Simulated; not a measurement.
Cs, configuration [Xe] 6s1. Method: scalar-relativistic Kohn-Sham, PBE, spin-polarised, spherical densities, finite nucleus; open shells are filled with parallel spins first (spin-orbit coupling, left out, can overturn this in heavy ions); Fermi nuclear charge, rms radius 4.8041 fm; computed with a radial shooting solver on a logarithmic mesh with Libxc functionals.

Unscreened Slater integrals over Kohn-Sham orbitals (cm^-1). They are taken over the spin-up orbitals.

| integral | value |
|---|---|
| F0(6s,6s) | 35294 |
| F0(6s,5p) | 44533 |
| G1(6s,5p) | 3021.3 |
| F0(6s,5s) | 45158 |
| G0(6s,5s) | 1471.5 |
| F0(6s,4d) | 46749 |
| G2(6s,4d) | 914.50 |
| F0(5p,5p) | 94658 |
| F2(5p,5p) | 50591 |
| F0(5p,5s) | 102580 |
| G1(5p,5s) | 67588 |
| F0(5p,4d) | 119370 |
| F2(5p,4d) | 32478 |
| G1(5p,4d) | 9466.7 |
| G3(5p,4d) | 8972.7 |
| F0(5s,5s) | 113380 |
| F0(5s,4d) | 139070 |
| G2(5s,4d) | 15909 |
| F0(4d,4d) | 236570 |
| F2(4d,4d) | 120190 |
| F4(4d,4d) | 80078 |

The calculation behind this took 0.26 s of wall time on one thread (processor not recorded).
